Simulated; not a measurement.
Results of a calculation; reference values are marked as such.
All-electron atom: Mc I in [Rn] 5f14 6d10 7s2 7p3 (a chosen configuration; the ground configuration is not known). Level of theory: non-relativistic Kohn-Sham, LDA (Slater exchange, Perdew-Wang correlation), spin-polarised, spherical densities, point nucleus; open shells are filled with parallel spins first (spin-orbit coupling, left out, can overturn this in heavy ions); relativity is left out, which matters for an element this heavy (a radial shooting solver on a logarithmic mesh with Libxc functionals).

X-ray form factor f0, the Fourier transform of the density (f0(0) = 115):

sin(theta)/lambda (1/angstrom)  f0 (electrons)
0.05                                   113.180
0.1                                    108.694
0.15                                   103.218
0.2                                     97.684
0.25                                    92.337
0.3                                     87.216
0.4                                     77.833
0.5                                     69.854
0.6                                     63.220
0.8                                     52.751
1                                       44.674
1.25                                    37.243
1.5                                     32.050
2                                       24.421

The run behind this took 0.24 s of wall time on one thread (processor not recorded).
